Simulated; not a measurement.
Program: an electronic-structure code. Geometries: PBE0-D4/def2-TZVP. ΔE: electronic, gas phase. CBS: MP2 limit from def2 TZ/QZ plus the TZ coupled-cluster correction, frozen cores. This one scheme is used for every species. Functionals use def2-TZVPP. B3LYP here is the variant with VWN-RPA as its local correlation; programs differ in this. HSE06 is defined as in plane-wave codes. Each species was taken in one conformer, which may not be the lowest.

Consider the substitution at a C–C bond: `FC(F)=CC=C(F)F` + H–F → `FC=C(F)F` + `C=C(F)F`.

`FC(F)=CC=C(F)F`:

Z-matrix (Å, degrees):
```
C
F 1 1.314
C 1 1.324 2 125.1
F 1 1.312 2 110.3 3 180.0
C 3 1.443 1 123.1 2 0.0
H 3 1.081 1 116.7 2 180.0
C 5 1.324 3 123.1 1 180.0
H 5 1.081 3 120.2 1 -0.0
F 7 1.314 5 125.1 3 -0.0
F 7 1.312 5 124.7 3 180.0
```

H–F:

```xyz
2

F    -0.110   -0.030   -0.446
H     0.110    0.030    0.446
```

`FC=C(F)F`:

```xyz
6

F    -0.009   -1.749    0.258
C     0.053   -0.580   -0.378
C    -0.042    0.557    0.287
F    -0.199    0.662    1.580
F     0.014    1.731   -0.297
H     0.183   -0.622   -1.449
```

`C=C(F)F`:

```xyz
6

C     0.314    0.575    0.326
C    -0.250   -0.458   -0.260
F    -1.432   -0.946    0.040
F     0.282   -1.159   -1.235
H     1.291    0.901    0.008
H    -0.205    1.087    1.121
```

```json
{"level": "PBE-D4", "ΔE (kcal/mol)": "22.7", "difference from CCSD(T)/CBS": "-1.4"}
{"level": "PBE0-D4", "ΔE (kcal/mol)": "23.2", "difference from CCSD(T)/CBS": "-0.9"}
{"level": "B3LYP-D4", "ΔE (kcal/mol)": "21.6", "difference from CCSD(T)/CBS": "-2.5"}
{"level": "r2SCAN0-D4", "ΔE (kcal/mol)": "23.1", "difference from CCSD(T)/CBS": "-1.0"}
{"level": "HSE06-D4", "ΔE (kcal/mol)": "23.2", "difference from CCSD(T)/CBS": "-0.9"}
{"level": "revPBE", "ΔE (kcal/mol)": "20.6", "difference from CCSD(T)/CBS": "-3.5"}
{"level": "B3LYP", "ΔE (kcal/mol)": "19.8", "difference from CCSD(T)/CBS": "-4.3"}
{"level": "r2SCANh", "ΔE (kcal/mol)": "22.5", "difference from CCSD(T)/CBS": "-1.6"}
{"level": "r2SCAN0", "ΔE (kcal/mol)": "22.7", "difference from CCSD(T)/CBS": "-1.4"}
{"level": "HSE06", "ΔE (kcal/mol)": "22.3", "difference from CCSD(T)/CBS": "-1.8"}
{"level": "CAM-B3LYP", "ΔE (kcal/mol)": "19.4", "difference from CCSD(T)/CBS": "-4.7"}
{"level": "HF/def2-SVP", "ΔE (kcal/mol)": "17.7", "difference from CCSD(T)/CBS": "-6.4"}
{"level": "HF/def2-TZVPP", "ΔE (kcal/mol)": "17.7", "difference from CCSD(T)/CBS": "-6.4"}
{"level": "SCS-MP2/def2-TZVPP", "ΔE (kcal/mol)": "23.9", "difference from CCSD(T)/CBS": "-0.2"}
{"level": "MP2/def2-QZVPP", "ΔE (kcal/mol)": "27.1", "difference from CCSD(T)/CBS": "3.0"}
{"level": "SCS-MP2/def2-QZVPP", "ΔE (kcal/mol)": "24.4", "difference from CCSD(T)/CBS": "0.3"}
{"level": "CCSD(T)/CBS", "ΔE (kcal/mol)": "24.1", "difference from CCSD(T)/CBS": "0"}
```

(1) What do rigid-rotor, harmonic-oscillator terms from PBE0-D4/def2-TZVP frequencies (298.15 K, 1 bar) make of the CCSD(T)/CBS value? (Best estimate.)

Largest T1 diagnostic among the species: 0.013.

Answers

(1) The program gave: ΔZPE = +0.8 kcal/mol, ΔH = +24.0 kcal/mol, ΔS = 27 J/(mol·K), ΔG = +22.1 kcal/mol.

In def2-TZVPP, CCSD(T) changes the Hartree–Fock value by +5.5 kcal/mol (the triples alone add +0.9 kcal/mol) and MP2 changes it by +8.9 kcal/mol. At CCSD(T), def2-SVP lies −2.6 kcal/mol from the extrapolated value and def2-TZVPP −0.8 kcal/mol.

CCSD(T)/CBS has its own doubt, a few kJ/mol and more with outer-core shells, so smaller differences from it don't rank the levels.

Wall-clock times of runs on species here (2 to 10 atoms): CCSD(T)/def2-QZVPP single point, 0.75 s on 2 threads; PBE0-D4/def2-TZVPP single point (4 runs), 0.15 to 3.9 s each on 2 to 4 threads; HSE06-D4/def2-TZVPP single point (2 runs), 1.6 to 3.1 s each on 2 threads; r2SCAN0-D4/def2-TZVPP single point (4 runs), 0.45 to 7 s each on 2 to 4 threads; PBE0-D4/def2-TZVP relaxation (4 runs), 0.76 to 30 s each on 2 to 4 threads; PBE0-D4/def2-TZVP vibrational analysis (4 runs), 1.2 s to 3.6 min each on 2 to 4 threads. The processor was Arm Neoverse V2 (where recorded). Some hosts were shared, and the program was a development build.
